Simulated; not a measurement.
The gradient vanishes at this geometry of WH2F4 (point group C2v).

```xyz
7

W      0.1384     0.1384     0.0000
F      0.2066     0.2066     1.8398
F      0.2066     0.2066    -1.8398
F      1.8639    -0.6620     0.0000
F     -0.6620     1.8639     0.0000
H     -1.5186    -0.2348     0.0000
H     -0.2348    -1.5186     0.0000
```
Charge 0, spin multiplicity 1.

**Question.** A frequency calculation with PBE-D3(BJ)/def2-TZVP with def2 ECPs, restricted as run follows. What does it show?

**Answer.** First-order saddle, 274i cm⁻¹. Modes (cm⁻¹): 274i, 71, 192, 200, 211, 381, 614, 628, 680, 702, 708, 726, 1178, 1996, 2030. The lowest imaginary mode moves mainly H7, H6. Stepping along it and relaxing lowers the energy by 2.86 kcal/mol: the bonds are kept, in a shape that is six-coordinate with largest angles of 152° and 152°, trans F/F, F/F (that point against this one: sorted bond angles differing by up to 32°), and the point group is then C2v (minimum). The finite-difference Hessian keeps the D3 coordination weights fixed. Spin–orbit coupling is left out, which matters for heavy atoms.
